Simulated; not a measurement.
The numbers below are computed, except where a source is named.
The californium ion Cf2+ inside a hard spherical wall (all orbitals vanish at R), configuration held at [Rn] 5f10 and not refilled when levels cross. Level of theory: scalar-relativistic Kohn-Sham, r2SCAN, spin-unpolarised, spherical densities, finite nucleus; meta-GGA in the generalised Kohn-Sham scheme; Fermi nuclear charge, rms radius 5.84 fm (estimated from 0.836 A^(1/3) + 0.57 fm) (a radial shooting solver on a logarithmic mesh with Libxc functionals). Eigenvalues in eV, with the zero of energy where the potential of the charges vanishes at infinity; a dash marks a level that is unbound or too diffuse for the functional's potential to be trusted. A positive occupied level is held by the wall or, in an anion where self-interaction has pushed it up, behind a barrier. The pressure on the wall is -dE/dV.

R (bohr)  E (hartree)  kinetic (hartree)    e(5d)    e(6s)    e(6p)    e(5f)  e(7s, empty)  e(6d, empty)  pressure (GPa)
free      -32916.1658          39792.210  -143.09  -71.663  -39.187  -18.158       -14.424       -12.567               0
10        -32916.1658          39792.210  -143.09  -71.663  -39.187  -18.158       -14.423       -12.567        < 0.0001
7         -32916.1657          39792.211  -143.08  -71.657  -39.181  -18.151       -14.287       -12.511         0.00899
5         -32916.1594          39792.270  -142.83  -71.454  -39.005  -17.923       -12.343       -11.705            1.36
4         -32916.0991          39792.765  -141.60  -70.482  -38.081  -16.795        -6.475        -9.149            23.5
3         -32915.3643          39797.578  -134.54  -65.000  -31.883  -10.255        19.468         2.768             531
2.5       -32913.2093          39809.265  -122.94  -55.306  -19.465    0.856        61.516        22.942            2940

Time and hardware: 7 timed runs behind this needed 0.2 to 0.23 s of wall time each (median 0.22 s), on one thread of Arm Neoverse N1. The hosts were shared, so the times are rough.
